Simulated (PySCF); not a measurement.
CH$_{8}$InNO$_{2}$ (SMILES N.[CH3][In]([OH])[OH]), singlet, geometry from GFN2-xTB (such geometries of metal compounds can be far from the true shape) (all electrons, no relativity); CASSCF(6,7)/STO-3G in PySCF.

Input for PySCF:
```python
from pyscf import gto, scf, mcscf
import numpy

mol = gto.M(
    atom='''
In    0.057219    0.103268    0.177586
C     2.192337    0.620159    0.287757
H     2.745619   -0.299567    0.425034
H     2.372005    1.283203    1.127959
H     2.491101    1.104533   -0.635031
O    -0.743796   -1.394561    1.177273
H    -1.612090   -1.149206    1.491833
O    -1.399634    1.347149   -0.345378
H    -1.206655    2.273808   -0.232378
N    -0.309113   -1.106308   -1.853105
H    -1.220413   -0.700047   -2.043958
H    -0.454751   -2.060254   -1.538505
H     0.238671   -1.110097   -2.706653
''',
    basis='sto-3g',
    charge=0,
    spin=0,
    verbose=4,
)

mf = scf.RHF(mol)
mf.kernel()
mc = mcscf.CASSCF(mf, 7, 6)
mc.fix_spin_(ss=0.0)
mc.kernel()
occ = numpy.linalg.eigvalsh(mc.fcisolver.make_rdm1(mc.ci, mc.ncas, mc.nelecas))[::-1]
ss = mc.fcisolver.spin_square(mc.ci, mc.ncas, mc.nelecas)[0]
print('natural occupations', occ.round(4), ' <S^2>', round(ss, 4))
```

Output, abridged:

```
PySCF version 2.14.0

[INPUT] verbose = 4
[INPUT] num. atoms = 13
[INPUT] num. electrons = 86
[INPUT] charge = 0
[INPUT] spin (= nelec alpha-beta = 2S) = 0
[INPUT] symmetry False subgroup None
[INPUT] Mole.unit = angstrom
[INPUT] Symbol           X                Y                Z      unit          X                Y                Z       unit  Magmom
[INPUT]  1 In     0.057219000000   0.103268000000   0.177586000000 AA    0.108128239121   0.195148237432   0.335588903557 Bohr   0.0
[INPUT]  2 C      2.192337000000   0.620159000000   0.287757000000 AA    4.142916502751   1.171930663684   0.543781920426 Bohr   0.0
[INPUT]  3 H      2.745619000000  -0.299567000000   0.425034000000 AA    5.188467952402  -0.566099585958   0.803197853628 Bohr   0.0
[INPUT]  4 H      2.372005000000   1.283203000000   1.127959000000 AA    4.482439816099   2.424902232220   2.131533589738 Bohr   0.0
[INPUT]  5 H      2.491101000000   1.104533000000  -0.635031000000 AA    4.707498638630   2.087264865544  -1.200034670609 Bohr   0.0
[INPUT]  6 O     -0.743796000000  -1.394561000000   1.177273000000 AA   -1.405570732547  -2.635338354000   2.224723543845 Bohr   0.0
[INPUT]  7 H     -1.612090000000  -1.149206000000   1.491833000000 AA   -3.046408588150  -2.171684600707   2.819155793588 Bohr   0.0
[INPUT]  8 O     -1.399634000000   1.347149000000  -0.345378000000 AA   -2.644924934629   2.545742658982  -0.652669829450 Bohr   0.0
[INPUT]  9 H     -1.206655000000   2.273808000000  -0.232378000000 AA   -2.280247476837   4.296874379845  -0.439130777374 Bohr   0.0
[INPUT] 10 N     -0.309113000000  -1.106308000000  -1.853105000000 AA   -0.584138911543  -2.090619129415  -3.501860930062 Bohr   0.0
[INPUT] 11 H     -1.220413000000  -0.700047000000  -2.043958000000 AA   -2.306246328859  -1.322897104323  -3.862520830114 Bohr   0.0
[INPUT] 12 H     -0.454751000000  -2.060254000000  -1.538505000000 AA   -0.859354844872  -3.893315807040  -2.907353091274 Bohr   0.0
[INPUT] 13 H      0.238671000000  -1.110097000000  -2.706653000000 AA    0.451022823876  -2.097779301701  -5.114832884232 Bohr   0.0

nuclear repulsion = 540.070672980186
number of shells = 31
number of NR pGTOs = 165
number of NR cGTOs = 55
basis = sto-3g
ecp = {}

******** <class 'pyscf.scf.hf.RHF'> ********
method = RHF
initial guess = minao
damping factor = 0
level_shift factor = 0
DIIS = <class 'pyscf.scf.diis.CDIIS'>
diis_start_cycle = 1
diis_space = 8
diis_damp = 0
SCF conv_tol = 1e-09
SCF conv_tol_grad = None
SCF max_cycles = 50
direct_scf = True
direct_scf_tol = 1e-13
Set gradient conv threshold to 3.16228e-05
Initial guess from minao.
init E= -5910.88459509282
  HOMO = -0.5505879550905  LUMO = -0.219165059331802  gap/eV = 9.01848
cycle= 1 E= -5926.12362441413  delta_E= -15.2  |g|= 0.772  |ddm|= 4.07
  HOMO = -0.0576312026793031  LUMO = 0.437735576551881  gap/eV = 13.47962
cycle= 2 E= -5926.37988613532  delta_E= -0.256  |g|= 0.194  |ddm|= 1.46
  HOMO = -0.231520246475683  LUMO = 0.38941903019054  gap/eV = 16.89662
cycle= 3 E= -5926.39569394567  delta_E= -0.0158  |g|= 0.0448  |ddm|= 0.349
  HOMO = -0.245595291667725  LUMO = 0.372361746137754  gap/eV = 16.81547
cycle= 4 E= -5926.39687934723  delta_E= -0.00119  |g|= 0.00859  |ddm|= 0.101
  HOMO = -0.245962739436497  LUMO = 0.371511494070376  gap/eV = 16.80233
cycle= 5 E= -5926.39692752607  delta_E= -4.82e-05  |g|= 0.00198  |ddm|= 0.0214
  HOMO = -0.246163863884574  LUMO = 0.371562437166707  gap/eV = 16.80919
cycle= 6 E= -5926.39693065975  delta_E= -3.13e-06  |g|= 0.000683  |ddm|= 0.00535
  HOMO = -0.246165466759305  LUMO = 0.371581433899156  gap/eV = 16.80975
cycle= 7 E= -5926.39693110566  delta_E= -4.46e-07  |g|= 0.000114  |ddm|= 0.00254
  HOMO = -0.246156493026523  LUMO = 0.371582490100114  gap/eV = 16.80953
cycle= 8 E= -5926.39693112018  delta_E= -1.45e-08  |g|= 3.55e-05  |ddm|= 0.000451
  HOMO = -0.24615688152772  LUMO = 0.371583219205549  gap/eV = 16.80956
cycle= 9 E= -5926.39693112149  delta_E= -1.32e-09  |g|= 1.02e-05  |ddm|= 0.000131
  HOMO = -0.246156783500483  LUMO = 0.37158358104958  gap/eV = 16.80957
cycle= 10 E= -5926.39693112157  delta_E= -7.19e-11  |g|= 2.86e-06  |ddm|= 3.9e-05
  HOMO = -0.246157037248089  LUMO = 0.371583433149333  gap/eV = 16.80957
Extra cycle  E= -5926.39693112161  delta_E= -4.46e-11  |g|= 1.39e-06  |ddm|= 7.36e-06
converged SCF energy = -5926.39693112161

******** <class 'pyscf.mcscf.mc1step.CASSCF'> ********
CAS (3e+3e, 7o), ncore = 40, nvir = 8
max_cycle_macro = 50
max_cycle_micro = 4
conv_tol = 1e-07
conv_tol_grad = None
orbital rotation max_stepsize = 0.02
orbital rotation threshold for CI restart = 0.01
augmented hessian ah_max_cycle = 30
augmented hessian ah_conv_tol = 1e-12
augmented hessian ah_linear dependence = 1e-14
augmented hessian ah_level shift = 1e-08
augmented hessian ah_start_tol = 2.5
augmented hessian ah_start_cycle = 3
augmented hessian ah_grad_trust_region = 3
kf_trust_region = 3
kf_interval = 4
ci_response_space = 4
ci_grad_trust_region = 3
with_dep4 0
natorb = False
canonicalization = True
sorting_mo_energy = False
ao2mo_level = 2
internal_rotation = False
******** <class 'pyscf.fci.addons.SpinPenaltyFCISolver'> ********
max. cycles = 50
conv_tol = 1e-08
davidson only = True
linear dependence = 1e-12
level shift = 0.001
max iter space = 12
nroots = 1
pspace_size = 400
spin = None
CASCI E = -5926.40800095484  S^2 = 0.0000000
Set conv_tol_grad to 0.000316228
macro iter   1 ( 21 JK    4 micro), CASSCF E = -5926.41811860957  dE = -1.01176547e-02  S^2 = 0.0000000
               |grad[o]|=0.0239  |grad[c]|= 0.09  |ddm|=0.0649  |maxRot[o]|=  0.2
macro iter   2 ( 21 JK    4 micro), CASSCF E = -5926.42352922608  dE = -5.41061650e-03  S^2 = 0.0000000
               |grad[o]|=0.0188  |grad[c]|=0.0587  |ddm|=0.0119  |maxRot[o]|=0.179
macro iter   3 ( 21 JK    4 micro), CASSCF E = -5926.42747641089  dE = -3.94718481e-03  S^2 = 0.0000000
               |grad[o]|=0.0126  |grad[c]|=0.065  |ddm|=0.0378  |maxRot[o]|=0.224
macro iter   4 ( 21 JK    4 micro), CASSCF E = -5926.43151628105  dE = -4.03987015e-03  S^2 = 0.0000000
               |grad[o]|=0.0108  |grad[c]|=0.0623  |ddm|=0.0752  |maxRot[o]|=0.204
macro iter   5 ( 21 JK    4 micro), CASSCF E = -5926.43740345452  dE = -5.88717347e-03  S^2 = 0.0000000
               |grad[o]|=0.0129  |grad[c]|=0.0208  |ddm|=0.0245  |maxRot[o]|=0.199
macro iter   6 ( 21 JK    4 micro), CASSCF E = -5926.44570435269  dE = -8.30089817e-03  S^2 = 0.0000000
               |grad[o]|=0.014  |grad[c]|=0.0231  |ddm|=0.0239  |maxRot[o]|=0.181
macro iter   7 ( 21 JK    4 micro), CASSCF E = -5926.44811620163  dE = -2.41184894e-03  S^2 = 0.0000000
               |grad[o]|=0.0134  |grad[c]|=0.0294  |ddm|=0.0193  |maxRot[o]|=0.118
macro iter   8 ( 21 JK    4 micro), CASSCF E = -5926.44745743764  dE =  6.58763995e-04  S^2 = 0.0000000
               |grad[o]|=0.0115  |grad[c]|=0.0298  |ddm|=0.0132  |maxRot[o]|=0.0594
macro iter   9 ( 21 JK    4 micro), CASSCF E = -5926.44988950839  dE = -2.43207075e-03  S^2 = 0.0000000
               |grad[o]|=0.0118  |grad[c]|=0.00832  |ddm|=0.00505  |maxRot[o]|=0.0645
macro iter  10 ( 21 JK    4 micro), CASSCF E = -5926.45052539422  dE = -6.35885835e-04  S^2 = 0.0000000
               |grad[o]|=0.00891  |grad[c]|=0.015  |ddm|=0.00757  |maxRot[o]|=0.0665
macro iter  11 ( 17 JK    4 micro), CASSCF E = -5926.45218703910  dE = -1.66164488e-03  S^2 = 0.0000000
               |grad[o]|=0.00787  |grad[c]|=0.0159  |ddm|=0.0082  |maxRot[o]|=0.0535
macro iter  12 ( 20 JK    4 micro), CASSCF E = -5926.45203262794  dE =  1.54411159e-04  S^2 = 0.0000000
               |grad[o]|=0.00469  |grad[c]|=0.0106  |ddm|=0.00459  |maxRot[o]|=0.0615
macro iter  13 ( 21 JK    4 micro), CASSCF E = -5926.45266108720  dE = -6.28459255e-04  S^2 = 0.0000000
               |grad[o]|=0.00488  |grad[c]|=0.00247  |ddm|=0.00212  |maxRot[o]|=0.0412
macro iter  14 ( 21 JK    4 micro), CASSCF E = -5926.45271416767  dE = -5.30804718e-05  S^2 = 0.0000000
               |grad[o]|=0.00285  |grad[c]|=0.00487  |ddm|=0.00271  |maxRot[o]|=0.00787
macro iter  15 ( 20 JK    4 micro), CASSCF E = -5926.45260890482  dE =  1.05262848e-04  S^2 = 0.0000000
               |grad[o]|=0.00255  |grad[c]|=0.00537  |ddm|=0.00262  |maxRot[o]|=0.0143
macro iter  16 ( 20 JK    4 micro), CASSCF E = -5926.45289131460  dE = -2.82409780e-04  S^2 = 0.0000000
               |grad[o]|=0.00297  |grad[c]|=0.0014  |ddm|=0.00155  |maxRot[o]|=0.0385
macro iter  17 ( 14 JK    4 micro), CASSCF E = -5926.45293459206  dE = -4.32774632e-05  S^2 = 0.0000000
               |grad[o]|=0.0015  |grad[c]|=0.00195  |ddm|=0.00157  |maxRot[o]|=0.0117
macro iter  18 ( 13 JK    4 micro), CASSCF E = -5926.45294151955  dE = -6.92748745e-06  S^2 = 0.0000000
               |grad[o]|=0.00115  |grad[c]|=0.00211  |ddm|=0.00134  |maxRot[o]|=0.0095
macro iter  19 (  4 JK    1 micro), CASSCF E = -5926.45298881861  dE = -4.72990569e-05  S^2 = 0.0000000
               |grad[o]|=0.00108  |grad[c]|=0.00207  |ddm|=0.00114  |maxRot[o]|=0.0276
macro iter  20 (  3 JK    1 micro), CASSCF E = -5926.45298895077  dE = -1.32165042e-07  S^2 = 0.0000000
               |grad[o]|=0.000153  |grad[c]|=0.000128  |ddm|=0.000111  |maxRot[o]|=0.00101
macro iter  21 (  6 JK    1 micro), CASSCF E = -5926.45298905394  dE = -1.03171260e-07  S^2 = 0.0000000
               |grad[o]|=3.58e-05  |grad[c]|=0.00012  |ddm|=4.24e-05  |maxRot[o]|=0.00916
macro iter  22 (  1 JK    1 micro), CASSCF E = -5926.45298905395  dE = -8.18545232e-12  S^2 = 0.0000000
               |grad[o]|=2.25e-05  |grad[c]|=4.39e-06  |ddm|=    0  |maxRot[o]|=    0
1-step CASSCF converged in  22 macro (370 JK  76 micro) steps
CASSCF canonicalization
Density matrix diagonal elements [1.9718254  1.97460989 1.97122276 0.03224026 0.02422995 0.02017812
 0.00569362]
CASSCF energy = -5926.45298905395
CASCI E = -5926.45298905395  E(CI) = -8.46139139637307  S^2 = 0.0000000
natural occupations [1.9779e+00 1.9724e+00 1.9701e+00 3.3500e-02 2.6500e-02 1.9300e-02
 4.0000e-04]  <S^2> 0.0
```
